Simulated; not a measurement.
The numbers below are computed, except where a source is named.
Pm+, 60 electrons, occupied as [Xe] 4f5 6s1 (the NIST ground configuration). Level of theory: non-relativistic Kohn-Sham, r2SCAN, spin-polarised, spherical densities, point nucleus; open shells are filled with parallel spins first (spin-orbit coupling, left out, can overturn this in heavy ions); meta-GGA in the generalised Kohn-Sham scheme; relativity is left out, which matters for an element this heavy (a radial shooting solver on a logarithmic mesh with Libxc functionals).

Normalised radial functions P(r) = r R(r), r in bohr:

r         4d down    5s up    6s up
0.002827   0.0001   0.0651   0.0213
0.003291   0.0001   0.0735   0.0241
0.003831   0.0002   0.0827   0.0271
0.00446    0.0003   0.0923   0.0303
0.005192   0.0005   0.1023   0.0336
0.006093   0.0008   0.1130   0.0370
0.007094   0.0012   0.1227   0.0402
0.008258   0.0019   0.1314   0.0431
0.009614   0.0029   0.1385   0.0454
0.01128    0.0046   0.1429   0.0469
0.01313    0.0070   0.1432   0.0469
0.01529    0.0105   0.1382   0.0453
0.0178     0.0158   0.1264   0.0414
0.02072    0.0235   0.1065   0.0349
0.02432    0.0355   0.0756   0.0248
0.02831    0.0517   0.0363   0.0119
0.03296    0.0746  -0.0121  -0.0040
0.03837    0.1061  -0.0673  -0.0221
0.04466    0.1483  -0.1251  -0.0410
0.05241    0.2067  -0.1812  -0.0594
0.06102    0.2770  -0.2206  -0.0723
0.07104    0.3617  -0.2361  -0.0774
0.0827     0.4582  -0.2178  -0.0713
0.09627    0.5601  -0.1595  -0.0521
0.113      0.6605  -0.0557  -0.0179
0.1315     0.7319   0.0716   0.0238
0.1531     0.7583   0.2031   0.0669
0.1782     0.7166   0.3058   0.1004
0.2075     0.5873   0.3445   0.1125
0.2435     0.3465   0.2871   0.0929
0.2835     0.0281   0.1355   0.0423
0.33      -0.3466  -0.0829  -0.0299
0.3842    -0.7286  -0.3108  -0.1042
0.4473    -1.0562  -0.4742  -0.1555
0.5249    -1.2810  -0.5043  -0.1605
0.6111    -1.3441  -0.3671  -0.1088
0.7114    -1.2625  -0.0901  -0.0114
0.8281    -1.0711   0.2602   0.1058
0.9641    -0.8232   0.5979   0.2087
1.131     -0.5605   0.8559   0.2665
1.317     -0.3510   0.9600   0.2516
1.533     -0.1990   0.9233   0.1653
1.785     -0.1001   0.7792   0.0227
2.095     -0.0420   0.5708  -0.1576
2.439     -0.0158   0.3742  -0.3268
2.839     -0.0051   0.2157  -0.4654
3.305     -0.0013   0.1080  -0.5536
3.848     -0.0003   0.0476  -0.5736
4.515     0.0000   0.0184  -0.5207
5.256     0.0000   0.0057  -0.4191
6.119     0.0000   0.0014  -0.2947
7.124     0.0000   0.0003  -0.1790
8.293     0.0000   0.0000  -0.0927
9.732     0.0000   0.0000  -0.0383
11.33     0.0000   0.0000  -0.0136
13.19     0.0000   0.0000  -0.0039

4d down: eigenvalue -129.74 eV, 1 radial node at r = 0.287 bohr, <r> = 0.689 bohr, 90 % of the charge inside 1.03 bohr. 5s up: eigenvalue -45.179 eV, 4 radial nodes at r = 0.0318, 0.121, 0.313, 0.741 bohr, <r> = 1.52 bohr, 90 % of the charge inside 2.18 bohr. 6s up: eigenvalue -8.319 eV, 5 radial nodes at r = 0.0318, 0.121, 0.311, 0.722, 1.82 bohr, <r> = 4.16 bohr, 90 % of the charge inside 5.95 bohr.

Cost: the run behind this took 0.19 s (wall time) on one thread (processor not recorded).
